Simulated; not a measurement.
Problem. The table gives one normalised radial function P(r) = r R(r) of Bk in [Xe] 4f14 5d10 5f9 6s1 6p6 7s2 7p1 (r in bohr). Calculated with a radial shooting solver on a logarithmic mesh with Libxc functionals: scalar-relativistic Kohn-Sham, r2SCAN, spin-polarised, spherical densities, finite nucleus; open shells are filled with parallel spins first (spin-orbit coupling, left out, can overturn this in heavy ions); meta-GGA in the generalised Kohn-Sham scheme; Fermi nuclear charge, rms radius 5.82 fm (estimated from 0.836 A^(1/3) + 0.57 fm).

r           P
0.001393   0.0012
0.002269   0.0026
0.003727   0.0055
0.00612    0.0114
0.01005    0.0219
0.0165     0.0366
0.02688    0.0459
0.04415    0.0253
0.0725    -0.0368
0.119     -0.0540
0.1955     0.0574
0.321      0.0408
0.523     -0.1262
0.8588     0.0546
1.41       0.1991
2.316     -0.1364
3.803     -0.4796
6.195     -0.3887
10.17     -0.1056
16.71     -0.0077

Which n and l does it have? It may be an empty orbital.

Solution. n = 7, l = 1: the number of nodes gives n - l - 1 = 5, the rise at small r (about r^(l+1), flatter next to the nucleus through relativity) gives l, and the extent must fit the shell. The curve is that of 7p up; the table hardly tells the two spins apart. 7p up: eigenvalue -2.272 eV, 5 radial nodes at r = 0.0554, 0.157, 0.357, 0.787, 1.98 bohr, <r> = 5.14 bohr, 90 % of the charge inside 7.56 bohr.

The calculation behind this needed 0.5 s of wall time on one thread (processor not recorded).
